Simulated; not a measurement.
The numbers below are computed, except where a source is named.
Ge3+, 29 electrons, occupied as [Ar] 3d10 4s1 (the NIST ground configuration). Code: a radial shooting solver on a logarithmic mesh with Libxc functionals. Model: scalar-relativistic Kohn-Sham, PBEsol, spin-unpolarised, spherical densities, finite nucleus; Fermi nuclear charge, rms radius 4.0742 fm.

Normalised radial functions P(r) = r R(r), r in bohr:

r	2p	3d
0.005097	0.0253	0.0001
0.006637	0.0411	0.0001
0.008642	0.0663	0.0003
0.01116	0.1049	0.0006
0.01454	0.1666	0.0012
0.01893	0.2608	0.0025
0.02445	0.3956	0.0051
0.03184	0.5933	0.0105
0.04146	0.8616	0.0209
0.05355	1.1892	0.0398
0.06973	1.5738	0.0751
0.0908	1.9475	0.1362
0.1182	2.2133	0.2351
0.1527	2.2610	0.3771
0.1989	2.0232	0.5719
0.259	1.5283	0.7970
0.3345	0.9512	1.0018
0.4356	0.4498	1.1375
0.5672	0.1529	1.1435
0.7326	0.0362	1.0183
0.954	0.0049	0.7945
1.242	0.0004	0.5370
1.617	0.0000	0.3055
2.089	0.0000	0.1430
2.721	0.0000	0.0488
3.543	0.0000	0.0112
4.576	0.0000	0.0016
5.959	0.0000	0.0001

2p: eigenvalue -1232.2 eV, 0 radial nodes, <r> = 0.184 bohr, 90 % of the charge inside 0.300 bohr. 3d: eigenvalue -63.118 eV, 0 radial nodes, <r> = 0.725 bohr, 90 % of the charge inside 1.22 bohr.

The calculation behind this took 0.09 s on one thread (processor not recorded).
